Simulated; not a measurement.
Input (RI-MP2/def2-TZVPP): A basis named .json is the Basis Set Exchange file of that set.

Input:
```yaml
crystal:
  periodic: [false, false, false]
  atoms:
    - {symbol: Ge, position_ang: [0.01486516, 0.01335931, 1.33008905]}
    - {symbol: I, position_ang: [1.08853820, -1.84321149, -0.39527948]}
    - {symbol: I, position_ang: [-1.09751339, 1.83514549, -0.40779315]}
basis:
  gaussian:
    orbitals: def2-TZVPP
    fitting: {mean_field: def2-universal-jkfit, correlation: def2-TZVPP-RIFIT.json}
total_charge: -1
magnetization: {spin_polarized: true, initial_magnetization: 1}
correlation: {method: mp2, electrons: outside_noble_gas}
```

End of the output:

```
WARN dft: RAYON_NUM_THREADS=1 ignored (pool sized by the plan → 1); use --threads N
Functional definition: HF
integrals: 0.13 GiB planned
702 factors; integrals over basis functions are off by at most 5.5e-1 eV
527 factors; integrals over basis functions are off by at most 1.3e2 eV
mean field: 0.76 GiB planned
mean field evaluation 1: about -72621.8729 eV, gradient 1.1e1 eV
mean field evaluation 2: about -72622.4416 eV, gradient 8.8e0 eV
mean field evaluation 4: about -72622.7154 eV, gradient 6.7e-1 eV
mean field evaluation 8: about -72622.7257 eV, gradient 1.3e-6 eV
mean field -72622.72572448 eV, -2668.8359449232 hartree, gradient 1.3e-6 eV, S^2 0.769141; 0 other end points of the search recorded, 0 dependent functions left out
32 core orbitals not correlated
reference -72622.72572448 eV, -2668.8359449232 hartree; 10, 9 occupied and 106, 107 virtual orbitals, 527 factors
second order -9.82009025 eV of doubles, -0.00000000 eV of singles
Total energy: -72632.54581473 eV, -2669.1968265835 hartree
```
